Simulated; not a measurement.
```yaml
crystal:
  periodic: [false, false, false]
  atoms:
    - {symbol: C, position_ang: [0.078009, 0.588017, 0.669483]}
    - {symbol: C, position_ang: [0.540821, -0.699572, -0.132531]}
    - {symbol: B, position_ang: [0.757154, 0.713027, -0.707465]}
    - {symbol: B, position_ang: [-0.799399, -0.720855, 0.696329]}
    - {symbol: B, position_ang: [-0.832207, 0.128498, -0.686757]}
    - {symbol: H, position_ang: [0.315766, 1.155186, 1.569323]}
    - {symbol: H, position_ang: [1.272241, -1.506405, -0.088719]}
    - {symbol: H, position_ang: [1.562334, 1.366160, -1.291612]}
    - {symbol: H, position_ang: [-1.290431, -1.416575, 1.529586]}
    - {symbol: H, position_ang: [-1.604288, 0.392509, -1.557628]}
basis:
  gaussian: {orbitals: cc-pVDZ}
total_charge: 1
magnetization: {spin_polarized: true, initial_magnetization: 1}
hamiltonian: {xc: {name: r2SCAN50}, dispersion: d3bjatm}
scf: {lower_state_search: off}
output: {forces: true}
```

```sh
$ dft run in.yaml --threads 4 --pin off --events-out ev --progress --plain --max-ram 3916MiB
```

Output, abridged:

```
Functional definition: r2SCAN50
875 factors; integrals over basis functions are off by at most 8.7e-4 eV
mean field evaluation 1: about -4162.8993 eV, gradient 3.6e1 eV
mean field evaluation 2: about -4164.3423 eV, gradient 3.2e1 eV
mean field evaluation 4: about -4169.5237 eV, gradient 1.5e0 eV
mean field evaluation 8: about -4169.7581 eV, gradient 1.4e-1 eV
mean field evaluation 16: about -4169.7585 eV, gradient 3.1e-4 eV
mean field -4169.75850723 eV, -153.2357987769 hartree, gradient 4.3e-6 eV, S^2 0.768336; 0 other end points of the search recorded, 0 dependent functions left out
reference -4169.75851395 eV, -153.2357990237 hartree; 16, 15 occupied and 79, 80 virtual orbitals, 875 factors
Total energy: -4169.82408718 eV, -153.2382087957 hartree
Atom 0 at     0.078009     0.588017     0.669483 Å, force    -1.327689     0.775892    -0.153069 eV/Å
Atom 1 at     0.540821    -0.699572    -0.132531 Å, force    -0.778868    -0.752115    -1.104990 eV/Å
Atom 2 at     0.757154     0.713027    -0.707465 Å, force     2.433583     0.646246     0.368216 eV/Å
Atom 3 at    -0.799399    -0.720855     0.696329 Å, force     1.107022    -1.214884     2.590527 eV/Å
Atom 4 at    -0.832207     0.128498    -0.686757 Å, force    -0.818108     0.475092    -1.238529 eV/Å
Atom 5 at     0.315766     1.155186     1.569323 Å, force    -0.111351     0.002686    -0.156846 eV/Å
Atom 6 at     1.272241    -1.506405    -0.088719 Å, force    -0.136373     0.075355    -0.110434 eV/Å
Atom 7 at     1.562334     1.366160    -1.291612 Å, force    -0.505668    -0.215449     0.054433 eV/Å
Atom 8 at    -1.290431    -1.416575     1.529586 Å, force    -0.112753     0.298053    -0.542955 eV/Å
Atom 9 at    -1.604288     0.392509    -1.557628 Å, force     0.250205    -0.090875     0.293648 eV/Å
Dipole moment:     0.061987    -0.017056     0.063057 e Å
Checks for a lower state left out: stability, starts, cluster_reference, orbital_swaps, neighbouring_geometries, increment
```

It took 0.95 s on 4 threads of AMD EPYC 9R45 on a shared host.

The dipole of an ion depends on the origin.
